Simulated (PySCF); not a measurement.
The PySCF input:
```python
from pyscf import gto, scf, mcscf
import numpy

mol = gto.M(
    atom='''
Br   -0.000000   -0.000000   -0.040277
H     0.000000    0.000000    1.989674
''',
    basis='def2-svp',
    charge=1,
    spin=1,
    verbose=4,
)

mf = scf.ROHF(mol)
mf.kernel()
mc = mcscf.CASSCF(mf, 4, 5)
mc.kernel()
occ = numpy.linalg.eigvalsh(mc.fcisolver.make_rdm1(mc.ci, mc.ncas, mc.nelecas))[::-1]
ss = mc.fcisolver.spin_square(mc.ci, mc.ncas, mc.nelecas)[0]
print('natural occupations', occ.round(4), ' <S^2>', round(ss, 4))
```

Task: What number of basis functions does CASSCF(5,4)/def2-SVP give?

Result: 37

Task: Predict the total energy from CASSCF(5,4)/def2-SVP.

Result: -2572.253132 Ha

These values belong to the state on which the SCF converged, which isn't shown to be the lowest.
